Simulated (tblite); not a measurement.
Input of a run (GFN2-xTB geometry optimisation, gas phase (tblite 0.8.0)), started from a force field or distance geometry:
```
{"job": {"kind": "relax", "xc": "GFN2-xTB", "basis": "xTB"}, "charge": 0, "multiplicity": 1}
O     -2.733200     1.559600     0.878100
C     -1.809200     1.682100     0.038700
C     -0.895100     0.514900    -0.093900
Si    -1.144000    -1.014400     0.881500
C      0.117600     0.567300    -0.957500
O      0.901900    -0.566000    -1.033900
C      2.307100    -0.593300    -1.113700
F      2.698100    -1.926600    -1.153000
F      2.967100    -0.009400    -0.059800
F      2.687100    -0.058400    -2.308100
H     -1.654400     2.568200    -0.537200
H     -1.278000    -0.615200     2.312600
H     -0.038200    -1.971100     0.712000
H     -2.418700    -1.590200     0.464400
H      0.287500     1.460400    -1.557600
```

Output (eV, eV/Å):
```
step      E/eV     max force
  0    -955.60470    4.454
  1    -955.95669    4.155
  2    -956.10378    1.242
  3    -956.15612    0.652
  4    -956.19664    0.590
  5    -956.22503    0.597
  6    -956.24869    0.407
  7    -956.26234    0.273
  8    -956.27313    0.272
  9    -956.28161    0.243
 10    -956.28790    0.258
 11    -956.29515    0.253
 12    -956.30531    0.408
 13    -956.31747    0.426
 14    -956.32742    0.244
 15    -956.33352    0.166
 16    -956.33754    0.162
 17    -956.34065    0.179
 18    -956.34315    0.134
 19    -956.34539    0.135
 20    -956.34798    0.155
 21    -956.35126    0.223
 22    -956.35495    0.199
 23    -956.35816    0.142
 24    -956.36057    0.142
 25    -956.36286    0.128
 26    -956.36575    0.182
 27    -956.36932    0.188
 28    -956.37320    0.185
 29    -956.37709    0.180
 30    -956.38086    0.185
 31    -956.38401    0.135
 32    -956.38607    0.115
 33    -956.38727    0.086
 34    -956.38818    0.105
 35    -956.38916    0.097
 36    -956.39029    0.116
 37    -956.39149    0.113
 38    -956.39256    0.092
 39    -956.39339    0.064
 40    -956.39406    0.067
 41    -956.39474    0.098
 42    -956.39559    0.108
 43    -956.39666    0.110
 44    -956.39791    0.114
 45    -956.39912    0.109
 46    -956.40006    0.102
 47    -956.40079    0.072
 48    -956.40143    0.060
 49    -956.40195    0.060
 50    -956.40238    0.067
 51    -956.40298    0.056
 52    -956.40362    0.060
 53    -956.40437    0.072
 54    -956.40520    0.084
 55    -956.40616    0.080
 56    -956.40721    0.091
 57    -956.40821    0.083
 58    -956.40908    0.064
 59    -956.40992    0.082
 60    -956.41102    0.102
 61    -956.41240    0.100
 62    -956.41368    0.072
 63    -956.41456    0.095
 64    -956.41500    0.101
 65    -956.41558    0.060
 66    -956.41609    0.031
 67    -956.41651    0.037
 68    -956.41677    0.035
 69    -956.41704    0.040
 70    -956.41739    0.040
 71    -956.41781    0.043
 72    -956.41818    0.042
 73    -956.41845    0.041
 74    -956.41868    0.033
 75    -956.41890    0.026
 76    -956.41912    0.032
 77    -956.41932    0.036
 78    -956.41948    0.032
 79    -956.41966    0.068
 80    -956.41990    0.049
 81    -956.42041    0.045
 82    -956.42057    0.045
 83    -956.42072    0.041
 84    -956.42092    0.041
 85    -956.42137    0.048
 86    -956.42226    0.075
 87    -956.42363    0.100
 88    -956.42505    0.108
 89    -956.42638    0.072
 90    -956.42695    0.053
 91    -956.42627    0.195
 92    -956.42744    0.041
 93    -956.42761    0.024
 94    -956.42793    0.058
 95    -956.42808    0.033
 96    -956.42834    0.025
 97    -956.42847    0.036
 98    -956.42858    0.029
 99    -956.42868    0.031
100    -956.42885    0.028
101    -956.42896    0.034
102    -956.42907    0.037
103    -956.42917    0.035
104    -956.42936    0.033
105    -956.42955    0.039
106    -956.42985    0.034
107    -956.43008    0.037
108    -956.43027    0.034
109    -956.43039    0.024
110    -956.43046    0.015
111    -956.43051    0.015
112    -956.43054    0.012
113    -956.43056    0.013
114    -956.43058    0.014
115    -956.43062    0.018
116    -956.43065    0.011
117    -956.43068    0.010
118    -956.43070    0.008
```

Q: Summarise the run.

A: The energy falls by 0.826 eV over 118 L-BFGS steps, the largest force on an atom goes from 4.45 to 0.008 eV/Å, and the atoms move by 0.477 Å rms after alignment. The bond that changes most is O6–C7 (ether oxygen to CF3 carbon), which shortens by 0.082 Å. Bonds longer at the end by more than 0.005 Å: 3 of 14; shorter: 8. Among the angles that change most is C5–O6–C7, from 125.9° to 116.6°. Among the dihedrals that turn most is H15–C5–O6–C7, from 43° to 0°. The energy rose by more than 1e-5 eV at step 91. The first step brought 43 % of the lowering.

Q: What are the final bond lengths?

A: O1=C2 1.204 Å, C2–C3 1.459 Å, C3–Si4 1.903 Å, C3=C5 1.329 Å, C5–O6 1.387 Å, O6–C7 1.325 Å, C7–F8 1.323 Å, C7–F9 1.343 Å, C7–F10 1.343 Å, C2–H11 1.107 Å, Si4–H12 1.461 Å, Si4–H13 1.460 Å, Si4–H14 1.460 Å, C5–H15 1.087 Å. Numbering counts from 1 in the input's order; the species is `O=C/C([SiH3])=C/OC(F)(F)F`.

The run took 1.9 s on an Intel Xeon at 2.70 GHz with one thread, no GPU, shared host with 64 logical CPUs at a one-minute load of 60.

Its GFN2-xTB frequencies are all real (lowest 28 cm⁻¹). The numbers are those of one conformer. 3 starts were optimised and ended at 0.00, 0.01 and 0.64 kcal/mol (GFN2-xTB); the lowest of these is shown.

The numbers are calculated, not measured.
